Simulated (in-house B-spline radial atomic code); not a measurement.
RPA and G0W0 on PBEsol: Ra5+

Configuration [Xe] 4f14 5d10 6s2 6p3, highest spin, mean-field start PBEsol. Computed with a B-spline radial code for spherical atoms: all electrons, scalar-relativistic (spin-free one-electron X2C), finite nucleus, each spin shell either full or empty, empty states to l = 9 with an (l + 1/2)⁻⁴ tail; G0W0 by contour deformation at full frequency.

Without the two-electron picture change, the correlation of inner shells comes somewhat too large for so heavy an element.

Spin-orbit coupling, left out, splits p levels strongly here.

Command:
```bash
python run_gw.py task.json out
```
Settings (radii: box in bohr, nucleus in fm):
```
Z                        88
electrons                83
configuration            [Xe] 4f14 5d10 6s2 6p3
hamiltonian              x2c
method                   pbesol
lmax                     9
rms_radius               5.7211
spin_polarised           True
box_radius               10.43
intervals                66
```

Time taken, with all properties: 15 s on 1 thread of Arm Neoverse N1 (shared host).

Energies (hartree):

```json
{"term": "mean-field total", "value": "-24969.32278"}
{"term": "Hartree-Fock functional on these orbitals", "value": "-24969.34638"}
{"term": "direct second order", "value": "-8.5678"}
{"term": "second-order exchange", "value": "2.1169"}
{"term": "SOSEX correction", "value": "2.0044"}
```

Question: What is the RPA correlation energy, and what remains with SOSEX?

Answer: RPA gives -7.5916 hartree (-2.49 eV per electron); RPA + SOSEX gives -5.5872, and the second-order doubles -6.4509 hartree (no singles). SOSEX takes back 26 % of the RPA value.

Quasi-particle levels (eV):

```
  level  occupied  mean field  Σx - vxc     Σc  QP weight     G0W0
  6p up       yes      -62.71     -5.46      ?          ?        ?
6s down       yes      -80.51     -3.27  -2.88      0.956   -86.66
5d down       yes     -118.96    -11.38   0.90      0.913  -129.44
6p down        no      -59.67      7.49  -2.83      0.947   -55.00
```

G0W0 = mean field + (Σx - vxc) + Σc, with Σc (partial-wave tail included) taken at the quasi-particle energy. Only the outer levels were computed. Levels of low weight are left out.

Question: Where does G0W0 put 6p up?

Answer: At -68.94 eV, with Σc = -0.77 eV and a quasi-particle weight of 0.948. The tabulated removal energy is 64 ± 2 eV (NIST, tabulated theory); the calculation leaves out spin-orbit coupling, Breit and QED terms, and what these don't explain is the method's own error.
